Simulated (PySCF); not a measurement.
# A survey of 19F NMR shifts

In vacuum, relativity neglected, rapidly exchanging positions averaged, one conformer. GFN2-xTB geometry; GIAO PBE0/pcSseg-1 shieldings; PySCF 2.14.0 with density-fitted response routines.

Shieldings were converted by a linear fit to measured shifts: 19F (scatter 6.0 ppm rms, 7.0 ppm with the 5 outliers that the fit left out vs CFCl3, solution or neat liquid, with a term for F on sp3 carbon). Occasional misses reach two or three times the rms, and more in compound classes unlike the fitted ones.

**Question.** Give the 19F shifts of `COC1=C(F)[SiH2]C=C1F`.

**Answer.** 
```tsv
compound	environment	δ (ppm)
[CH3:1][O:2][C:3]1=[C:4]([F:5])[SiH2:6][CH:7]=[C:8]1[F:9]	F9: vinylic fluorine	-81.4
[CH3:1][O:2][C:3]1=[C:4]([F:5])[SiH2:6][CH:7]=[C:8]1[F:9]	F5: vinylic fluorine	-173.8
```

**Question.** Match the shifts 19.7, -83.7, -103.3, -166.7, -185.2 ppm to `FC(F)OC1CCCCC1`, `CC(=O)C1=C[SiH2]C1(F)F`, `CN1C=C(F)CC1`, `CC(=O)c1ccc(C(=O)F)s1`, `CCC[C@H](F)C#N`.

**Answer.** 19.7: CC(=O)c1ccc(C(=O)F)s1 (fluorine bonded to C); -83.7: FC(F)OC1CCCCC1 (fluorine of a CF2 group); -103.3: CC(=O)C1=C[SiH2]C1(F)F (fluorine of a CF2 group); -166.7: CN1C=C(F)CC1 (vinylic fluorine); -185.2: CCC[C@H](F)C#N (fluorine on an sp3 carbon).

Run times: 6 timed runs behind this (PBE0/pcSseg-1 NMR shielding; inputs of 15 to 22 atoms) took 23 s to 2.2 min of wall time each (median 45 s), on one thread of various AMD EPYC and Arm Neoverse processors (where recorded). Some hosts were shared with other jobs.
